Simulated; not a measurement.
Results of a calculation; reference values are marked as such.
Ionisation of the fermium ion Fm+, [Rn] 5f12 7s1, to [Rn] 5f12 as the strength of local exchange is varied. Code: a radial shooting solver on a logarithmic mesh with Libxc functionals. Model: Dirac Kohn-Sham, Slater X-alpha exchange (alpha = 2/3 is LDA exchange), no correlation, spin-unpolarised, spherical densities, finite nucleus; open shells fill j = l - 1/2 first; Fermi nuclear charge, rms radius 5.89 fm (estimated from 0.836 A^(1/3) + 0.57 fm).

alpha  E(Fm+) (hartree)  exchange (hartree)  IE (eV)  -e of the level emptied (eV)  <r> of it (bohr)
0.56        -34768.1579           -446.4147   11.347                 8.346 (7s1/2)             3.614
0.561       -34768.9551           -447.2229   11.352                 8.351 (7s1/2)             3.613
0.605       -34804.0504           -482.8223   11.591                 8.587 (7s1/2)             3.578
0.609       -34807.2428           -486.0623   11.613                 8.608 (7s1/2)             3.574
0.667       -34853.5674           -533.1128   11.935                 8.927 (7s1/2)             3.529
0.728       -34902.3593           -582.7380   12.279                 9.270 (7s1/2)             3.482
0.951       -35081.3486           -765.3812   13.590                10.592 (7s1/2)             3.319

NIST Atomic Spectra Database: 12.4 +/- 0.4 eV (semi-empirical). The Delta-SCF value meets it near alpha = 0.75. Spin polarisation and multiplet splitting are left out, so open shells lie too high by an amount that depends on their filling.

Beside tabulated values, note that spin-unpolarised runs miss the spin-polarisation part of the exchange energy of open shells.

Run times: 14 timed runs behind this needed 0.24 to 0.27 s of wall time each (median 0.26 s), on one thread (processor not recorded).
